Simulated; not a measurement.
`C[SiH2][NH][SnH3]` + `COC(=N)[SiH2]F` → `CO[C](=N)[SnH3]` + `C[SiH2]N[SiH2]F`  (redistribution)

Gas-phase electronic energies from the program, PBE0-D4/def2-TZVP geometries. CCSD(T)/CBS is the MP2 limit (def2-TZVPP, def2-QZVPP) plus CCSD(T) − MP2 in def2-TZVPP, frozen cores. DFT in def2-TZVPP. B3LYP here is the variant with VWN-RPA as its local correlation; programs differ in this. def2 core potentials past Kr. For Sn outer-core shells are correlated without core-valence functions, which leaves a few kJ/mol of doubt a bond. Each species was taken in one conformer, which may not be the lowest.

```tsv
level	ΔE (kcal/mol)	difference from CCSD(T)/CBS
B3LYP-D4	-11.9	-0.5
ωB97M-V	-12.3	-0.9
PBE0	-12.4	-1.0
B3LYP	-12.6	-1.2
HF/def2-TZVPP	-12.0	-0.6
CCSD/def2-TZVPP	-12.3	-0.9
CCSD(T)/def2-TZVPP	-12.3	-0.9
HF/def2-QZVPP	-11.8	-0.4
MP2/def2-QZVPP	-11.8	-0.4
CCSD/CBS(def2)	-11.4	0.0
CCSD(T)/CBS	-11.4	0
```

Largest T1 diagnostic among the species: 0.014.

The D4 term adds +0.8 kcal/mol with B3LYP and +0.4 kcal/mol with PBE0; it sums over pairs of atoms, weighted by their polarisabilities, and B3LYP, whose exchange is more repulsive, gets the larger term.

CCSD(T)/CBS has its own doubt, a few kJ/mol and more with outer-core shells, so smaller differences from it don't rank the levels.

Wall-clock times of runs on species here (12 to 13 atoms): PBE0-D4/def2-TZVPP single point (4 runs), 3.9 to 7 s each; wB97M-V/def2-TZVPP single point (4 runs), 15 to 20 s each; MP2/def2-QZVPP single point (4 runs), 31 to 56 s each; CCSD(T)/def2-TZVPP single point (4 runs), 4.8 to 9.5 min each. They ran on 4 threads of various AMD EPYC and Arm Neoverse processors. The hosts were shared, and the program was a development build.
